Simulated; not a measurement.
Values are calculated unless marked as measured or tabulated.
Neutral silicon, configuration [Ne] 3s2 4p2 (not the ground configuration).

Code: a radial shooting solver on a logarithmic mesh with Libxc functionals. Model: scalar-relativistic Kohn-Sham, TASK exchange with Perdew-Wang LDA correlation, spin-unpolarised, spherical densities, finite nucleus; meta-GGA in the generalised Kohn-Sham scheme; Fermi nuclear charge, rms radius 3.1224 fm.

Energy parts (hartree):
part                      energy
total                 -289.33525
kinetic                289.80755
electron-nucleus      -685.15616
Hartree                126.35555
exchange-correlation   -20.34218

Orbitals (lengths in bohr, moments of r in powers of bohr; r(90%) holds 90 % of the orbital's charge):
orbital,occ.,eigenvalue (hartree),<r^2>,r(90%),<1/r>,<r>
1s,2,-66.58887,0.01677,0.199,13.62,0.1115
2s,2,-5.78548,0.3829,0.891,2.594,0.5661
2p,6,-4.10171,0.3594,0.894,2.470,0.5341
3s,2,-0.74299,4.483,2.92,0.6776,1.984
4p,2,-0.07291,56.91,10.1,0.1686,7.189

The highest occupied level is 4p at -1.984 eV. The electron density at the nucleus is 1912 e/bohr^3 (large components only).

Empty levels of this run are not shown, since the potential may be unsettled where no density lies.

Cost: the run behind this took 0.56 s (wall time) on one thread (processor not recorded).
